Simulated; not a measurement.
Ni(tmeda)(SMe)2 (C₈H₂₂N₂NiS₂) was relaxed with PBE-D4 (def2-SVP) in these states: charge +1 doublet, neutral singlet, neutral triplet. The geometries follow in no particular order.

A:

```xyz
35

Ni   -0.574   -0.196    0.284
N     0.167    0.953   -1.501
C    -0.041    0.075   -2.660
C    -0.612    2.188   -1.660
C     1.588    1.252   -1.277
C     2.303    0.069   -0.643
N     1.646   -0.338    0.606
C     1.951    0.572    1.718
C     2.012   -1.714    0.968
H     0.312    0.554   -3.607
H    -1.122   -0.149   -2.749
H     0.498   -0.883   -2.528
H    -0.284    2.768   -2.557
H    -0.491    2.824   -0.761
H    -1.682    1.918   -1.752
H     1.646    2.133   -0.606
H     2.102    1.545   -2.226
H     3.381    0.318   -0.480
H     2.284   -0.798   -1.334
H     3.044    0.584    1.950
H     1.394    0.239    2.615
H     1.630    1.604    1.478
H     3.109   -1.810    1.162
H     1.439   -2.004    1.870
H     1.734   -2.403    0.146
S    -0.949   -0.962    2.331
C    -2.002   -2.430    2.053
H    -2.784   -2.196    1.299
H    -2.466   -2.743    3.010
H    -1.400   -3.275    1.660
S    -2.622   -0.252   -0.569
C    -3.647    0.516    0.735
H    -3.353    0.117    1.730
H    -4.718    0.311    0.537
H    -3.495    1.615    0.757
```

B:

Cartesian coordinates in Å:
```
Ni -0.085 0.063 0.516
N 0.404 -1.484 -0.730
C 1.829 -1.807 -0.516
C -0.413 -2.684 -0.459
C 0.149 -0.987 -2.100
C 0.570 0.465 -2.207
N -0.089 1.258 -1.145
C -1.494 1.568 -1.479
C 0.646 2.518 -0.914
H 2.159 -2.628 -1.196
H 1.953 -2.123 0.538
H 2.461 -0.917 -0.693
H -0.144 -3.512 -1.156
H -1.485 -2.436 -0.582
H -0.235 -2.979 0.594
H -0.938 -1.085 -2.297
H 0.671 -1.611 -2.864
H 0.343 0.874 -3.220
H 1.665 0.558 -2.064
H -1.557 2.195 -2.399
H -1.935 2.116 -0.623
H -2.071 0.637 -1.636
H 0.646 3.151 -1.833
H 0.153 3.044 -0.072
H 1.690 2.289 -0.627
S -0.923 1.656 1.764
C 0.397 2.169 2.919
H 0.772 1.280 3.464
H -0.037 2.893 3.638
H 1.244 2.661 2.396
S 0.246 -1.162 2.301
C -1.398 -1.450 3.046
H -1.897 -0.475 3.220
H -1.250 -1.972 4.014
H -2.046 -2.083 2.403
```

C:

```tsv
atom	x (Å)	y (Å)	z (Å)
Ni1	-0.303	0.409	-0.079
N2	1.706	0.080	0.203
C3	2.190	0.233	-1.191
C4	2.482	0.966	1.099
C5	1.817	-1.324	0.681
C6	0.794	-2.211	0.000
N7	-0.567	-1.621	0.095
C8	-1.110	-1.692	1.474
C9	-1.475	-2.331	-0.833
H10	3.262	-0.055	-1.271
H11	2.080	1.290	-1.496
H12	1.599	-0.394	-1.885
H13	3.550	0.658	1.110
H14	2.071	0.917	2.124
H15	2.414	2.012	0.747
H16	1.664	-1.312	1.778
H17	2.845	-1.716	0.507
H18	0.811	-3.231	0.446
H19	1.028	-2.331	-1.076
H20	-1.186	-2.749	1.815
H21	-2.118	-1.237	1.489
H22	-0.466	-1.136	2.181
H23	-1.516	-3.411	-0.576
H24	-2.494	-1.907	-0.764
H25	-1.119	-2.211	-1.872
S26	-1.980	0.660	-1.348
C27	-1.767	2.221	-2.262
H28	-1.697	3.087	-1.574
H29	-2.655	2.333	-2.916
H30	-0.857	2.189	-2.890
S31	-0.248	2.352	0.763
C32	-1.935	2.789	1.292
H33	-2.642	2.783	0.439
H34	-1.881	3.807	1.727
H35	-2.300	2.084	2.064
```

Problem. Judge from the bond lengths which geometry belongs to which state (an estimate).

Solution. A is the neutral triplet (Ni1–N2 2.248 Å, Ni1–N7 2.248 Å, Ni1–S31 2.219 Å); B is the neutral singlet (Ni1–N2 2.046 Å, Ni1–N7 2.046 Å, Ni1–S31 2.190 Å); C is the charge +1 doublet (Ni1–N2 2.055 Å, Ni1–N7 2.054 Å, Ni1–S31 2.118 Å).

The restricted singlet is unstable towards broken spin symmetry in Hartree–Fock (as tested in another run); at PBE-D4/def2-SVP this wasn't settled. At PBE0-D4/def2-TZVP a singlet lies 0.43 eV below the neutral triplet.

Time and hardware: 3 timed runs behind this (PBE-D4/def2-SVP relaxation; inputs of 35 atoms) took 48 s to 2.7 min of wall time each, on one NVIDIA H100 GPU, with 2 threads of AMD EPYC 7R13. Launch command: `dft run in.yaml --threads 2 --pin off --events-out ev --progress --plain --max-ram 32768MiB --backend cuda --devices 0, --max-vram 18GiB`. The hosts and some GPUs were shared with other jobs. The program was a development build.
